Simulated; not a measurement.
All-electron atom: the mercury ion Hg10+ in [Xe] 4f13 5d3 (not the ground configuration). Method: scalar-relativistic Kohn-Sham, PBEsol, spin-polarised, spherical densities, finite nucleus; open shells are filled with parallel spins first (spin-orbit coupling, left out, can overturn this in heavy ions); Fermi nuclear charge, rms radius 5.4648 fm; computed with a radial shooting solver on a logarithmic mesh with Libxc functionals.

Radial electron density D(r) = 4 pi r^2 rho(r):

| r (bohr) | D(r) (e/bohr) | spin D(r) |
|---|---|---|
| 0.001429 | 18.33 | -0.000207 |
| 0.001875 | 26.53 | -0.000297 |
| 0.002481 | 37.91 | -0.000419 |
| 0.003256 | 52.00 | -0.000565 |
| 0.004274 | 68.61 | -0.000731 |
| 0.005656 | 86.57 | -0.000903 |
| 0.007423 | 101.7 | -0.00105 |
| 0.009744 | 110.3 | -0.00116 |
| 0.01289 | 109.8 | -0.00123 |
| 0.01692 | 102.6 | -0.00104 |
| 0.02239 | 98.86 | 0.000885 |
| 0.02939 | 110.5 | 0.0101 |
| 0.03858 | 135.5 | 0.0417 |
| 0.05104 | 150.7 | 0.128 |
| 0.067 | 136.4 | 0.287 |
| 0.08794 | 117.5 | 0.481 |
| 0.1164 | 129.8 | 0.580 |
| 0.1527 | 138.5 | 0.583 |
| 0.2005 | 101.9 | 1.03 |
| 0.2652 | 76.87 | 2.39 |
| 0.3482 | 90.33 | 3.28 |
| 0.457 | 75.47 | 2.28 |
| 0.6046 | 39.26 | 1.36 |
| 0.7936 | 23.68 | 2.71 |
| 1.042 | 15.22 | 3.78 |
| 1.378 | 5.534 | 2.31 |
| 1.809 | 0.9687 | 0.593 |
| 2.375 | 0.07038 | 0.0565 |
| 3.142 | 0.001420 | 0.00132 |

D(r) has 4 maxima, at r = 0.0110, 0.0510, 0.142, 0.365 bohr, and minima at 0.0213, 0.0915, 0.261 bohr, inside which lie 1.88, 11.01, 30.01 electrons.

Cost: the run behind this took 0.41 s on one thread (processor not recorded).
